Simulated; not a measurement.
Values are calculated unless marked as measured or tabulated.
All-electron atom: the erbium ion Er+ in [Xe] 4f12 6s1. Level of theory: scalar-relativistic Kohn-Sham, PBE, spin-polarised, spherical densities, finite nucleus; open shells are filled with parallel spins first (spin-orbit coupling, left out, can overturn this in heavy ions); Fermi nuclear charge, rms radius 5.2516 fm (a radial shooting solver on a logarithmic mesh with Libxc functionals).

Radial electron density D(r) = 4 pi r^2 rho(r):

r (bohr),D(r) (e/bohr),spin D(r)
0.0007404,3.268,0.000148
0.000862,4.187,0.000189
0.001003,5.349,0.000241
0.001168,6.811,0.000306
0.001371,8.747,0.000392
0.001596,11.04,0.000492
0.001858,13.87,0.000615
0.002163,17.33,0.000764
0.002518,21.49,0.000940
0.002931,26.44,0.00114
0.00344,32.55,0.00139
0.004005,39.23,0.00165
0.004662,46.69,0.00192
0.005428,54.76,0.00219
0.006319,63.16,0.00243
0.007356,71.46,0.00262
0.008632,79.46,0.00270
0.01005,85.68,0.00262
0.0117,89.89,0.00235
0.01362,91.64,0.00187
0.01586,90.81,0.00121
0.01846,87.92,0.000460
0.02149,84.18,-0.000217
0.02522,81.35,-0.000580
0.02936,81.82,-0.000329
0.03417,86.85,0.000656
0.03978,96.37,0.00226
0.04632,108.2,0.00400
0.05392,118.4,0.00509
0.06327,122.5,0.00488
0.07366,117.9,0.00391
0.08575,107.1,0.00506
0.09983,96.43,0.0143
0.1162,92.71,0.0409
0.1353,98.08,0.0968
0.1588,107.3,0.203
0.1848,108.7,0.369
0.2152,96.51,0.622
0.2505,74.94,0.978
0.2916,56.24,1.43
0.3395,49.99,1.93
0.3984,55.00,2.38
0.4638,59.99,2.61
0.54,56.72,2.61
0.6286,45.56,2.40
0.7318,32.52,2.06
0.8519,22.66,1.67
0.9918,16.92,1.25
1.164,13.35,0.820
1.355,10.42,0.475
1.577,7.389,0.255
1.836,4.635,0.184
2.138,2.607,0.226
2.489,1.401,0.311
2.92,0.7789,0.371
3.4,0.5014,0.363
3.958,0.3301,0.288
4.608,0.1961,0.185
5.364,0.09779,0.0949
6.245,0.03917,0.0385
7.328,0.01115,0.0110
8.531,0.002417,0.00240
9.932,0.0003616,0.000359

D(r) has 4 maxima, at r = 0.0140, 0.0628, 0.175, 0.475 bohr, and minima at 0.0269, 0.114, 0.337 bohr, inside which lie 1.93, 11.13, 29.54 electrons.

The calculation behind this needed 0.34 s (wall time) on one thread (processor not recorded).
